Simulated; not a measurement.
The numbers below are computed, except where a source is named.
Neutral praseodymium, 59 electrons, occupied as [Xe] 4f3 6s2.

Code: a radial shooting solver on a logarithmic mesh with Libxc functionals. Model: scalar-relativistic Kohn-Sham, PBEsol, spin-polarised, spherical densities, finite nucleus; open shells are filled with parallel spins first (spin-orbit coupling, left out, can overturn this in heavy ions); Fermi nuclear charge, rms radius 4.8919 fm.

Energy parts (Ry):
total: -18466.9522
kinetic: 19609.9314
electron-nucleus: -44809.8647
Hartree: 7157.7002
exchange-correlation: -424.7191

Orbitals (lengths in bohr, moments of r in powers of bohr; r(max) is where P^2 peaks):
orbital,occ.,eigenvalue (Ry),r(max),<r^4>
1s up,1,-3071.736,0.01542,1.647e-06
1s down,1,-3071.736,0.01542,1.647e-06
2s up,1,-494.1770,0.08729,0.0002701
2s down,1,-494.1764,0.08729,0.0002701
2p up,3,-442.2694,0.07028,0.0001982
2p down,3,-442.2690,0.07028,0.0001982
3s up,1,-106.5983,0.2492,0.01089
3s down,1,-106.5445,0.2492,0.01087
3p up,3,-90.15478,0.2440,0.01137
3p down,3,-90.10131,0.2439,0.01135
3d up,5,-67.03979,0.2005,0.009370
3d down,5,-66.99814,0.2005,0.009344
4s up,1,-21.21683,0.5791,0.2790
4s down,1,-21.06791,0.5789,0.2786
4p up,3,-15.84485,0.6046,0.3674
4p down,3,-15.69420,0.6044,0.3670
4d up,5,-8.16174,0.6360,0.6186
4d down,5,-8.00894,0.6355,0.6200
5s up,1,-2.90674,1.349,9.578
5s down,1,-2.80399,1.356,9.931
5p up,3,-1.60748,1.530,19.38
5p down,3,-1.52764,1.542,20.51
6s up,1,-0.26014,3.817,779.8
6s down,1,-0.24830,3.906,850.8
4f up,3,-0.13791,0.6930,17.44
4f down,0,-0.00864,0.6943,88.16

The highest occupied level is 4f up at -1.876 eV. The density falls to 0.001 e/bohr^3 at r = 5.39 bohr. The spin density at the nucleus is 1.148 e/bohr^3 (1s 0.010, 2s -0.186, 3s -3.778, 4s -0.561, 5s 4.579, 6s 1.085). Summed over all electrons, <r^2> = 89.69 bohr^2, which gives a Langevin (diamagnetic) susceptibility term of -71 x 10^-6 cm^3/mol. Spin moment in Bohr magnetons: 3.

Timing: the calculation behind this took 0.31 s (wall time) on one thread (processor not recorded).
